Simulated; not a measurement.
**Molecular dynamics of H$_{5}$NO$_{2}$Si$_{2}$**

Input file:

```yaml
crystal:
  periodic: [false, false, false]
  atoms:
    - { symbol: O, position_ang: [-1.336706, -0.863966, -1.198706] }
    - { symbol: Si, position_ang: [0.260485, -1.044949, -0.591538] }
    - { symbol: O, position_ang: [0.004003, -2.519655, 0.264846] }
    - { symbol: "N", position_ang: [0.453821, 0.274192, 0.595589] }
    - { symbol: Si, position_ang: [-0.196253, 1.885978, 0.729398] }
    - { symbol: H, position_ang: [-1.340546, 0.04838, -1.66328] }
    - { symbol: H, position_ang: [0.936604, -2.832103, 0.547926] }
    - { symbol: H, position_ang: [1.286543, 0.124461, 1.221556] }
    - { symbol: H, position_ang: [0.943356, 2.80085, 0.617234] }
    - { symbol: H, position_ang: [-0.928207, 2.075812, -0.520125] }
basis:
  gaussian: { orbitals: STO-3G }
hamiltonian:
  xc: b3lyp
  dispersion: d4
md:
  timestep: 0.5
  n_steps: 400
  ensemble: nve
  temperature: 500.0
  initial_velocities: maxwell_boltzmann
  seed: 989968
  masses: [{ species: H, mass: 2.014 }]
```

Launched with:

```bash
$ dft run input.yaml --threads 1 --pin off --max-ram 2048MiB --backend cpu --events-out ev --progress --plain --runs-dir out
```

It starts from a relaxed structure.

Output, in part (step lines, the closing report, with atoms numbered from 0):

```
md step     0: t =     0.00 fs  T =   500.0 K  F+E_penalty+E_count = -21160.05129917 eV  E_kin = 0.517040 eV  conserved = -21159.53425918 eV  (27 SCF iters)
md step     1: t =     0.50 fs  T =   493.1 K  F+E_penalty+E_count = -21160.04416090 eV  E_kin = 0.509903 eV  conserved = -21159.53425778 eV  (31 SCF iters)
md step     2: t =     1.00 fs  T =   473.1 K  F+E_penalty+E_count = -21160.02340489 eV  E_kin = 0.489258 eV  conserved = -21159.53414710 eV  (31 SCF iters)
md step     3: t =     1.50 fs  T =   442.0 K  F+E_penalty+E_count = -21159.99099794 eV  E_kin = 0.457062 eV  conserved = -21159.53393607 eV  (31 SCF iters)
md step     4: t =     2.00 fs  T =   403.1 K  F+E_penalty+E_count = -21159.95047529 eV  E_kin = 0.416825 eV  conserved = -21159.53365034 eV  (30 SCF iters)
md step     5: t =     2.50 fs  T =   360.9 K  F+E_penalty+E_count = -21159.90650573 eV  E_kin = 0.373173 eV  conserved = -21159.53333294 eV  (31 SCF iters)
md step     6: t =     3.00 fs  T =   320.2 K  F+E_penalty+E_count = -21159.86419967 eV  E_kin = 0.331161 eV  conserved = -21159.53303838 eV  (31 SCF iters)
md step     7: t =     3.50 fs  T =   285.7 K  F+E_penalty+E_count = -21159.82825467 eV  E_kin = 0.295432 eV  conserved = -21159.53282245 eV  (32 SCF iters)
[... lines left out ...]
md step   397: t =   198.50 fs  T =   283.7 K  F+E_penalty+E_count = -21159.82693672 eV  E_kin = 0.293341 eV  conserved = -21159.53359526 eV  (32 SCF iters)
md step   398: t =   199.00 fs  T =   273.1 K  F+E_penalty+E_count = -21159.81586881 eV  E_kin = 0.282399 eV  conserved = -21159.53347013 eV  (32 SCF iters)
md step   399: t =   199.50 fs  T =   261.2 K  F+E_penalty+E_count = -21159.80339776 eV  E_kin = 0.270064 eV  conserved = -21159.53333345 eV  (32 SCF iters)
md step   400: t =   200.00 fs  T =   250.0 K  F+E_penalty+E_count = -21159.79172481 eV  E_kin = 0.258524 eV  conserved = -21159.53320106 eV  (27 SCF iters)
Total energy: -21159.79192153 eV, -777.6080104940 hartree
Atom 0 at    -1.375587    -0.919522    -1.254883 Å, force     1.075186     0.203113    -0.447369 eV/Å
Atom 1 at     0.286837    -1.023823    -0.627069 Å, force    -0.959441     0.356082    -1.360263 eV/Å
Atom 2 at     0.162370    -2.316479     0.463030 Å, force    -0.590177    -1.601929    -0.107102 eV/Å
Atom 3 at     0.453883     0.257622     0.529050 Å, force     0.237312     1.250140     0.452373 eV/Å
Atom 4 at    -0.219847     1.845618     0.780115 Å, force     1.953773     0.279394     1.181545 eV/Å
Atom 5 at    -1.254274    -0.589277    -2.239320 Å, force    -0.096699    -0.238398     0.877794 eV/Å
Atom 6 at    -0.353889    -3.018695    -0.103410 Å, force     0.403174     0.245559     0.578634 eV/Å
Atom 7 at     1.304906     0.122570     1.135815 Å, force    -0.213146    -0.139130     0.053601 eV/Å
Atom 8 at     1.054088     2.706011     0.982200 Å, force    -1.532620    -0.694168    -0.406660 eV/Å
Atom 9 at    -0.841158     2.207578    -0.449059 Å, force    -0.277362     0.339339    -0.822554 eV/Å
Dipole moment:     0.211431    -0.006240    -0.273344 e Å
```

The steps, from the saved trajectory:

```json
{"time (fs)": "0.0", "T (K)": "500", "potential energy less start (eV)": "0.000", "conserved less start (meV/atom)": "0.00"}
{"time (fs)": "6.5", "T (K)": "262", "potential energy less start (eV)": "0.247", "conserved less start (meV/atom)": "0.06"}
{"time (fs)": "13.0", "T (K)": "206", "potential energy less start (eV)": "0.305", "conserved less start (meV/atom)": "0.12"}
{"time (fs)": "19.5", "T (K)": "353", "potential energy less start (eV)": "0.153", "conserved less start (meV/atom)": "0.03"}
{"time (fs)": "26.0", "T (K)": "236", "potential energy less start (eV)": "0.274", "conserved less start (meV/atom)": "0.05"}
{"time (fs)": "32.5", "T (K)": "209", "potential energy less start (eV)": "0.302", "conserved less start (meV/atom)": "0.11"}
{"time (fs)": "39.0", "T (K)": "218", "potential energy less start (eV)": "0.292", "conserved less start (meV/atom)": "0.11"}
{"time (fs)": "45.5", "T (K)": "208", "potential energy less start (eV)": "0.303", "conserved less start (meV/atom)": "0.07"}
{"time (fs)": "52.0", "T (K)": "181", "potential energy less start (eV)": "0.330", "conserved less start (meV/atom)": "0.10"}
{"time (fs)": "58.5", "T (K)": "171", "potential energy less start (eV)": "0.342", "conserved less start (meV/atom)": "0.15"}
{"time (fs)": "65.0", "T (K)": "189", "potential energy less start (eV)": "0.323", "conserved less start (meV/atom)": "0.11"}
{"time (fs)": "71.5", "T (K)": "315", "potential energy less start (eV)": "0.192", "conserved less start (meV/atom)": "0.07"}
{"time (fs)": "78.0", "T (K)": "262", "potential energy less start (eV)": "0.247", "conserved less start (meV/atom)": "0.11"}
{"time (fs)": "84.5", "T (K)": "163", "potential energy less start (eV)": "0.350", "conserved less start (meV/atom)": "0.14"}
{"time (fs)": "91.0", "T (K)": "370", "potential energy less start (eV)": "0.135", "conserved less start (meV/atom)": "0.04"}
{"time (fs)": "97.5", "T (K)": "281", "potential energy less start (eV)": "0.227", "conserved less start (meV/atom)": "0.06"}
{"time (fs)": "104.0", "T (K)": "257", "potential energy less start (eV)": "0.253", "conserved less start (meV/atom)": "0.11"}
{"time (fs)": "110.5", "T (K)": "357", "potential energy less start (eV)": "0.149", "conserved less start (meV/atom)": "0.06"}
{"time (fs)": "117.0", "T (K)": "258", "potential energy less start (eV)": "0.251", "conserved less start (meV/atom)": "0.05"}
{"time (fs)": "123.5", "T (K)": "257", "potential energy less start (eV)": "0.252", "conserved less start (meV/atom)": "0.08"}
{"time (fs)": "130.0", "T (K)": "237", "potential energy less start (eV)": "0.273", "conserved less start (meV/atom)": "0.10"}
{"time (fs)": "136.5", "T (K)": "236", "potential energy less start (eV)": "0.274", "conserved less start (meV/atom)": "0.08"}
{"time (fs)": "143.0", "T (K)": "295", "potential energy less start (eV)": "0.212", "conserved less start (meV/atom)": "0.07"}
{"time (fs)": "149.5", "T (K)": "270", "potential energy less start (eV)": "0.239", "conserved less start (meV/atom)": "0.11"}
{"time (fs)": "156.0", "T (K)": "160", "potential energy less start (eV)": "0.353", "conserved less start (meV/atom)": "0.13"}
{"time (fs)": "162.5", "T (K)": "267", "potential energy less start (eV)": "0.242", "conserved less start (meV/atom)": "0.08"}
{"time (fs)": "169.0", "T (K)": "353", "potential energy less start (eV)": "0.152", "conserved less start (meV/atom)": "0.06"}
{"time (fs)": "175.5", "T (K)": "169", "potential energy less start (eV)": "0.344", "conserved less start (meV/atom)": "0.14"}
{"time (fs)": "182.0", "T (K)": "333", "potential energy less start (eV)": "0.174", "conserved less start (meV/atom)": "0.09"}
{"time (fs)": "188.5", "T (K)": "324", "potential energy less start (eV)": "0.183", "conserved less start (meV/atom)": "0.05"}
{"time (fs)": "195.0", "T (K)": "227", "potential energy less start (eV)": "0.283", "conserved less start (meV/atom)": "0.09"}
```

The run went to its last step. The conserved energy stayed within 0.16 meV per atom of its start (net change 0.11 meV per atom), so the integration is sound. The temperature averaged 0.53 of the 500 K drawn at the start: a run that starts near a minimum puts about half its kinetic energy into the potential. A run of 0.2 ps of so small a system gives no equilibrium averages. Limits of this set-up: minimal basis.

The same pairs are bonded in the first frame and the last. Pairs count as bonded within 1.25 times the sum of covalent radii (0.12 Å more for H–H).

Last frame:

```xyz
10
Properties=species:S:1:pos:R:3
O -1.376 -0.919 -1.255
Si 0.287 -1.024 -0.627
O 0.162 -2.317 0.463
N 0.454 0.258 0.529
Si -0.220 1.846 0.780
H -1.254 -0.589 -2.239
H -0.354 -3.019 -0.103
H 1.305 0.123 1.136
H 1.054 2.706 0.982
H -0.841 2.208 -0.449
```

Time of the run: 13 min on 1 thread of Arm Neoverse V2, with other jobs on the host, peak memory 0.1 GiB.
